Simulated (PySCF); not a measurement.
The vertical singlet excitations below were computed for one of the candidates. Method: TDDFT PBE0/def2-SVPD, vertical, gas phase, core orbitals frozen in the response (PySCF 2.14.0, density-fitted response routines). Geometries: GFN2-xTB, one conformer each.

```
state  E (eV)       f
   S1    5.22   0.331
   S2    5.60  0.0042
   S3    5.93  0.0004
   S4    6.08   0.154
   S5    6.22   0.118
   S6    6.43  0.0028
```

Triplets computed (Tamm–Dancoff): 2.99, 4.72 eV.

Task: Which structure fits?
A. `FC(F)(F)C=C1CCC1`
B. `C=C/C(=C/C)C(Cl)Cl`
C. `C(C(C)=O)#CC(C)=C`

Result: B. Its S1 lies at 5.22 eV; the nearest of the others has S1 at 3.75 eV. S1 is HOMO→LUMO (90%). Löwdin shares by element: HOMO carbon 79% or more (atoms not listed hold the other 21%); LUMO carbon 67% or more (atoms not listed hold the other 33%). At the same level the other candidates give, for their lowest levels:
- `C=C(C)C#CC(C)=O`: 3.75 eV (f 0.000); 4.48 eV (f 0.000); 4.84 eV (f 0.425); 6.36 eV (f 0.001); 6.48 eV (f 0.001); T1 3.02 eV; HOMO -7.45, LUMO -2.10 eV
- `FC(F)(F)C=C1CCC1`: 6.70 eV (f 0.344); 7.02 eV (f 0.000); 7.29 eV (f 0.003); 7.46 eV (f 0.001); 7.85 eV (f 0.006); T1 4.13 eV; HOMO -7.84, LUMO -0.69 eV

Conformer computed: `[CH2:1]=[CH:2]/[C:3](=[CH:4]/[CH3:5])[CH:6]([Cl:7])[Cl:8]`: C1–C2–C3–C4 175°, C2–C3–C6–Cl7 -124°.

Run times: 3 timed runs behind this (TDDFT PBE0/def2-SVPD; inputs of 16 atoms) needed 49 to 62 s of wall time each, on one thread of various Arm Neoverse and Intel Xeon processors. The hosts were shared with other jobs.
